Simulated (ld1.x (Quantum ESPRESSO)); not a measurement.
Building the TM potential for Fm (Z = 100) (PBE, fully relativistic).

The input file (ld1.x (Quantum ESPRESSO) 7.5):

```
&input
   title='Fm', zed=100., rel=2, dft='PBE', iswitch=3,
   config='[Rn] 5f12 6d0 7s2 7p0', rel_dist='average',
   nld=7, rlderiv=4.20, eminld=-2.0, emaxld=5.0, deld=0.02
 /
 &inputp
   pseudotype=2, tm=.true., lloc=-1, rcloc=3.50,
   nlcc=.true., rcore=0.70,
   file_pseudopw='Fm.UPF', file_wfcaegen='ae.wfc', file_wfcncgen='nc.wfc', file_beta='beta', file_chi='chi'
 /
4
7S  1  0   2.00   0.00  2.35  2.35  0.0
7P  2  1   0.00   0.00  3.85  3.85  0.0
6D  3  2   0.00   0.00  2.90  2.90  0.0
5F  4  3  12.00   0.00  1.25  1.25  0.0
 &test
   configts(1)='5f12 6d0 7s2 7p0'
 /
```

Command:

```bash
ld1.x < Fm.in > Fm.out
```

Output (shortened: banner, matrices, multipoles, cross overlaps and the repeated all-electron block are left out):

```
Program LD1 v.7.5
 classical turning point too close to mesh           7           0          -1
 classical turning point too close to mesh           7           1           1
 classical turning point too close to mesh           7           1          -2
 state nlj           5           3   3.5000000000000000       not converged
 state nlj           5           3   2.5000000000000000       not converged
 state nlj           5           3   3.5000000000000000       not converged
 state nlj           6           2   1.5000000000000000       not converged
 state nlj           6           2   2.5000000000000000       not converged
 state nlj           7           0  0.50000000000000000       not converged
 state nlj           7           1  0.50000000000000000       not converged
 state nlj           7           1   1.5000000000000000       not converged
 state nlj           5           3   2.5000000000000000       not converged
 state nlj           5           3   3.5000000000000000       not converged
 state nlj           6           2   1.5000000000000000       not converged
 state nlj           6           2   2.5000000000000000       not converged
 state nlj           7           1  0.50000000000000000       not converged
 state nlj           7           1   1.5000000000000000       not converged
 state nlj           5           3   2.5000000000000000       not converged
 state nlj           5           3   3.5000000000000000       not converged
 state nlj           6           2   1.5000000000000000       not converged
 state nlj           6           2   2.5000000000000000       not converged
 state nlj           7           1  0.50000000000000000       not converged
 state nlj           7           1   1.5000000000000000       not converged
 classical turning point too close to mesh           7           0          -1
 state nlj           6           2   2.5000000000000000       not converged
 state nlj           6           2   1.5000000000000000       not converged
 state nlj           6           2   2.5000000000000000       not converged
     --------------------------- All-electron run ----------------------------

     Fm
     dirac relativistic calculation

     atomic number is100.00
     dft =PBE   lsd =0 sic =0 latt =0  beta=0.20 tr2=1.0E-14
     Exchange-correlation= PBE
                           (   1   4   3   4   0   0   0)
     mesh =1297 r(mesh) =  98.97129 a.u. xmin = -7.00 dx = 0.01250
     1 Ry =  13.60569312 eV, c = 137.03599908

     n l j   nl                  e(Ry)          e(Ha)          e(eV)
     Spin orbit split results
     1 0 0.5 1S 1( 2.00)    -10478.4991     -5239.2496   -142567.2437
     2 0 0.5 2S 1( 2.00)     -2021.5968     -1010.7984    -27505.2252
     2 1 0.5 2P 1( 2.00)     -1953.0999      -976.5499    -26573.2776
     2 1 1.5 2P 1( 4.00)     -1522.6621      -761.3310    -20716.8729
     3 0 0.5 3S 1( 2.00)      -523.2972      -261.6486     -7119.8214
     3 1 0.5 3P 1( 2.00)      -492.4206      -246.2103     -6699.7239
     3 1 1.5 3P 1( 4.00)      -391.0647      -195.5324     -5320.7067
     4 0 0.5 4S 1( 2.00)      -139.4462       -69.7231     -1897.2616
     4 1 0.5 4P 1( 2.00)      -125.2503       -62.6251     -1704.1165
     4 1 1.5 4P 1( 4.00)       -97.7354       -48.8677     -1329.7580
     3 2 1.5 3D 1( 4.00)      -344.3619      -172.1810     -4685.2829
     3 2 2.5 3D 1( 6.00)      -324.9303      -162.4652     -4420.9020
     5 0 0.5 5S 1( 2.00)       -31.9571       -15.9785      -434.7979
     5 1 0.5 5P 1( 2.00)       -26.1277       -13.0638      -355.4854
     5 1 1.5 5P 1( 4.00)       -19.0068        -9.5034      -258.6008
     4 2 1.5 4D 1( 4.00)       -75.8556       -37.9278     -1032.0678
     4 2 2.5 4D 1( 6.00)       -70.9817       -35.4909      -965.7559
     6 0 0.5 6S 1( 2.00)        -4.3878        -2.1939       -59.6989
     5 2 1.5 5D 1( 4.00)       -10.6104        -5.3052      -144.3620
     5 2 2.5 5D 1( 6.00)        -9.5601        -4.7801      -130.0720
     4 3 2.5 4F 1( 6.00)       -42.1501       -21.0750      -573.4811
     4 3 3.5 4F 1( 8.00)       -40.7965       -20.3982      -555.0645
     6 1 0.5 6P 1( 2.00)        -2.6695        -1.3347       -36.3203
     6 1 1.5 6P 1( 4.00)        -1.5948        -0.7974       -21.6980
     5 3 2.5 5F 1( 5.14)        -0.4352        -0.2176        -5.9210
     5 3 3.5 5F 1( 6.86)        -0.2915        -0.1458        -3.9665
     6 2 1.5 6D 1( 0.00)        -0.0559        -0.0280        -0.7608
     6 2 2.5 6D 1( 0.00)        -0.0290        -0.0145        -0.3946
     7 0 0.5 7S 1( 2.00)        -0.2988        -0.1494        -4.0658
     7 1 0.5 7P 1( 0.00)        -0.0947        -0.0474        -1.2886
     7 1 1.5 7P 1( 0.00)        -0.0524        -0.0262        -0.7128
     Averaged results
     1 0     1S 1( 2.00)    -10478.4991     -5239.2496   -142567.2437
     2 0     2S 1( 2.00)     -2021.5968     -1010.7984    -27505.2252
     2 1     2P 1( 6.00)     -1666.1413      -833.0707    -22669.0078
     3 0     3S 1( 2.00)      -523.2972      -261.6486     -7119.8214
     3 1     3P 1( 6.00)      -424.8500      -212.4250     -5780.3791
     4 0     4S 1( 2.00)      -139.4462       -69.7231     -1897.2616
     4 1     4P 1( 6.00)      -106.9070       -53.4535     -1454.5441
     3 2     3D 1(10.00)      -332.7030      -166.3515     -4526.6543
     5 0     5S 1( 2.00)       -31.9571       -15.9785      -434.7979
     5 1     5P 1( 6.00)       -21.3804       -10.6902      -290.8957
     4 2     4D 1(10.00)       -72.9313       -36.4656      -992.2807
     6 0     6S 1( 2.00)        -4.3878        -2.1939       -59.6989
     5 2     5D 1(10.00)        -9.9802        -4.9901      -135.7880
     4 3     4F 1(14.00)       -41.3766       -20.6883      -562.9573
     6 1     6P 1( 6.00)        -1.9530        -0.9765       -26.5721
     5 3     5F 1(12.00)        -0.3531        -0.1765        -4.8041
     6 2     6D 1( 0.00)        -0.0398        -0.0199        -0.5411
     7 0     7S 1( 2.00)        -0.2988        -0.1494        -4.0658
     7 1     7P 1( 0.00)        -0.0665        -0.0332        -0.9047

     final scf error:  6.1E-15 reached in  36 iterations

     Etot =  -69846.410181 Ry,  -34923.205091 Ha, -950308.822666 eV

     Ekin =   90597.577727 Ry,   45298.788864 Ha, 1232642.840240 eV
     Encl = -185048.141771 Ry,  -92524.070885 Ha,-2517708.229915 eV
     Eh   =   25727.427446 Ry,   12863.713723 Ha,  350039.482670 eV
     Exc  =   -1123.273583 Ry,    -561.636791 Ha,  -15282.915662 eV

     normalization and overlap integrals

     s(1S/1S) =  1.000000  <r> =   0.0120  <r2> =    0.0002  r(max) =   0.0069
     s(2S/2S) =  1.000000  <r> =   0.0494  <r2> =    0.0030  r(max) =   0.0421
     s(2P/2P) =  1.000000  <r> =   0.0395  <r2> =    0.0020  r(max) =   0.0300
     s(2P/2P) =  1.000000  <r> =   0.0509  <r2> =    0.0032  r(max) =   0.0396
     s(3S/3S) =  1.000000  <r> =   0.1292  <r2> =    0.0193  r(max) =   0.1203
     s(3P/3P) =  1.000000  <r> =   0.1208  <r2> =    0.0172  r(max) =   0.1116
     s(3P/3P) =  1.000000  <r> =   0.1412  <r2> =    0.0232  r(max) =   0.1313
     s(4S/4S) =  1.000000  <r> =   0.2788  <r2> =    0.0879  r(max) =   0.2678
     s(4P/4P) =  1.000000  <r> =   0.2759  <r2> =    0.0869  r(max) =   0.2611
     s(4P/4P) =  1.000000  <r> =   0.3148  <r2> =    0.1126  r(max) =   0.2996
     s(3D/3D) =  1.000000  <r> =   0.1211  <r2> =    0.0172  r(max) =   0.0997
     s(3D/3D) =  1.000000  <r> =   0.1270  <r2> =    0.0188  r(max) =   0.1049
     s(5S/5S) =  1.000000  <r> =   0.5668  <r2> =    0.3594  r(max) =   0.5460
     s(5P/5P) =  1.000000  <r> =   0.5842  <r2> =    0.3836  r(max) =   0.5528
     s(5P/5P) =  1.000000  <r> =   0.6659  <r2> =    0.4979  r(max) =   0.6265
     s(4D/4D) =  1.000000  <r> =   0.3084  <r2> =    0.1096  r(max) =   0.2850
     s(4D/4D) =  1.000000  <r> =   0.3195  <r2> =    0.1174  r(max) =   0.2959
     s(6S/6S) =  1.000000  <r> =   1.2540  <r2> =    1.7602  r(max) =   1.1415
     s(5D/5D) =  1.000000  <r> =   0.7281  <r2> =    0.6024  r(max) =   0.6669
     s(5D/5D) =  1.000000  <r> =   0.7561  <r2> =    0.6496  r(max) =   0.6923
     s(4F/4F) =  1.000000  <r> =   0.3022  <r2> =    0.1062  r(max) =   0.2484
     s(4F/4F) =  1.000000  <r> =   0.3075  <r2> =    0.1098  r(max) =   0.2515
     s(6P/6P) =  1.000000  <r> =   1.4026  <r2> =    2.2206  r(max) =   1.2304
     s(6P/6P) =  1.000000  <r> =   1.6973  <r2> =    3.2689  r(max) =   1.4657
     s(5F/5F) =  1.000000  <r> =   1.1033  <r2> =    1.5254  r(max) =   0.8145
     s(5F/5F) =  1.000000  <r> =   1.1544  <r2> =    1.6992  r(max) =   0.8351
     s(6D/6D) =  1.000000  <r> =   3.8410  <r2> =   19.3125  r(max) =   2.2701
     s(6D/6D) =  1.000000  <r> =   4.5691  <r2> =   27.8143  r(max) =   2.6047
     s(7S/7S) =  1.000000  <r> =   3.8468  <r2> =   16.9027  r(max) =   3.1814
     s(7P/7P) =  1.000000  <r> =   5.4315  <r2> =   34.3871  r(max) =   4.2945
     s(7P/7P) =  1.000000  <r> =   6.7469  <r2> =   53.0756  r(max) =   5.3781

     ------------------------ End of All-electron run ------------------------

     --------------------- Generating NC pseudopotential ---------------------

      Generating local potential from pseudized AE potential:
      Matching radius rcloc =   3.5000

      Local pseudo, rcloc= 3.472 Estimated cut-off energy=     2.00 Ry

      Computing core charge for nlcc:

       r > 0.70 : true rho core
       r < 0.70 : rho core = a sin(br)/r    a=  75.85  b=   3.45

      Integrated core pseudo-charge :  31.57

     Fully relativistic calculation: |psi|^2

     Wfc 7S LC norm =  0.99996342 SC norm =  0.00003563 missing  0.00000095

     Wfc 7P LC norm =  0.99998357 SC norm =  0.00001635 missing  0.00000008

     Wfc 7P LC norm =  0.99998938 SC norm =  0.00000908 missing  0.00000154

     Wfc 6D LC norm =  0.99995409 SC norm =  0.00004587 missing  0.00000004

     Wfc 6D LC norm =  0.99996725 SC norm =  0.00003076 missing  0.00000199

     Wfc 5F LC norm =  0.99948000 SC norm =  0.00052000 missing  0.00000000

     Wfc 5F LC norm =  0.99951191 SC norm =  0.00048805 missing  0.00000003

      Wfc   7S  rcut= 2.328  Using Troullier-Martins method

      Wfc   7P  rcut= 3.838  Using Troullier-Martins method

      Wfc   7P  rcut= 3.838  Using Troullier-Martins method

      Wfc   6D  rcut= 2.915  Using Troullier-Martins method

      Wfc   6D  rcut= 2.915  Using Troullier-Martins method

      Wfc   5F  rcut= 1.246  Using Troullier-Martins method

      Wfc   5F  rcut= 1.246  Using Troullier-Martins method

     ------------------- End of pseudopotential generation -------------------

 classical turning point too close to mesh           7           0          -1
 classical turning point too close to mesh           7           1           1
 classical turning point too close to mesh           7           1          -2
 state nlj           5           3   3.5000000000000000       not converged
 state nlj           5           3   2.5000000000000000       not converged
 state nlj           5           3   3.5000000000000000       not converged
 state nlj           6           2   1.5000000000000000       not converged
 state nlj           6           2   2.5000000000000000       not converged
 state nlj           7           0  0.50000000000000000       not converged
 state nlj           7           1  0.50000000000000000       not converged
 state nlj           7           1   1.5000000000000000       not converged
 state nlj           5           3   2.5000000000000000       not converged
 state nlj           5           3   3.5000000000000000       not converged
 state nlj           6           2   1.5000000000000000       not converged
 state nlj           6           2   2.5000000000000000       not converged
 state nlj           7           1  0.50000000000000000       not converged
 state nlj           7           1   1.5000000000000000       not converged
 state nlj           5           3   2.5000000000000000       not converged
 state nlj           5           3   3.5000000000000000       not converged
 state nlj           6           2   1.5000000000000000       not converged
 state nlj           6           2   2.5000000000000000       not converged
 state nlj           7           1  0.50000000000000000       not converged
 state nlj           7           1   1.5000000000000000       not converged
 classical turning point too close to mesh           7           0          -1
 state nlj           6           2   2.5000000000000000       not converged
 state nlj           6           2   1.5000000000000000       not converged
 state nlj           6           2   2.5000000000000000       not converged
     Computing logarithmic derivative in   4.21479

       Warning: n=4, l=3 expected 0 nodes, found 1
       Setting wfc to zero for this iteration
       (This warning will only be printed once per wavefunction)

     Computing logarithmic derivative in   4.21479
     Computing the partial wave expansion
     R is outside the sphere for l=    0 j= 0.50
     R is outside the sphere for l=    1 j= 0.50
     R is outside the sphere for l=    1 j= 1.50
     R is outside the sphere for l=    2 j= 1.50
     R is outside the sphere for l=    2 j= 2.50
     R is outside the sphere for l=    3 j= 2.50
     R is outside the sphere for l=    3 j= 3.50

     ---------------------- Testing the pseudopotential ----------------------

     Fm
     dirac relativistic calculation

     atomic number is100.00   valence charge is 14.00
     dft =PBE   lsd =0 sic =0 latt =0  beta=0.20 tr2=1.0E-14
     mesh =1297 r(mesh) =  98.97129 xmin = -7.00 dx = 0.01250

     n l  j  nl             e AE (Ry)       e PS (Ry)    De AE-PS (Ry)
     4 3 2.5 5F   1( 5.14)       -0.43519       -0.43508       -0.00011
     4 3 3.5 5F   1( 6.86)       -0.29153       -0.29157        0.00004
     3 2 1.5 6D   1( 0.00)       -0.05592       -0.05592       -0.00000
     3 2 2.5 6D   1( 0.00)       -0.02900       -0.02900        0.00000
     1 0 0.5 7S   1( 2.00)       -0.29883       -0.29883       -0.00000
     2 1 0.5 7P   1( 0.00)       -0.09471       -0.09471       -0.00000
     2 1 1.5 7P   1( 0.00)       -0.05239       -0.05239       -0.00000

     eps = 9.5E-15  iter = 17

     Etot =  -69846.410181 Ry,  -34923.205091 Ha, -950308.822666 eV
     Etotps =  -216.866718 Ry,    -108.433359 Ha,   -2950.622015 eV

     Ekin =     218.440667 Ry,     109.220334 Ha,    2972.036681 eV
     Encl =    -257.399697 Ry,    -128.699848 Ha,   -3502.101282 eV
     Ehrt =     131.468931 Ry,      65.734466 Ha,    1788.725931 eV
     Ecxc =    -114.508788 Ry,     -57.254394 Ha,   -1557.971427 eV
     (Ecc =     -82.599700 Ry,     -41.299850 Ha,   -1123.826174 eV)
     Epseu=    -194.867832 Ry,     -97.433916 Ha,   -2651.311918 eV

     ---------------------- End of pseudopotential test ----------------------
```

Generation and configuration tests took about 3.1 s on one core of a shared server CPU.
